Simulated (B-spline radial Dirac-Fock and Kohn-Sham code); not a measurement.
# K-line shifts caused by a second vacancy in Lr⁶⁸⁺

System: the Lr⁶⁸⁺ ion in the configuration 1s2 2s2 2p6 3s2 3p6 3d10 4s2 4p5.

Calculated with a B-spline atomic structure program, using relaxed Dirac-Fock hole states (ΔSCF) with Breit and QED corrections and a finite nucleus. Each two-hole energy is an average over J within one jj subconfiguration, not an observable level; in light atoms, where LS coupling holds, the j-resolved values are not observed lines, and for a K spectator the Kα1 hypersatellite is nearly forbidden. Correlation energy is missing from these numbers.

Lines without a spectator: Kα2 (K-L2) 123883.1 eV, Kβ3 (K-M2) 145701.0 eV. Shifts in eV with one spectator hole (a dash: not computed, or left out as unreliable):

```csv
spectator hole,Kα2,Kβ3
K (1s),+1740.4,+2311.2
L2 (2p1/2),+266.9,–
M2 (3p1/2),–,+126.2
M4 (3d3/2),+6.90,–
M5 (3d5/2),+0.02,–
```
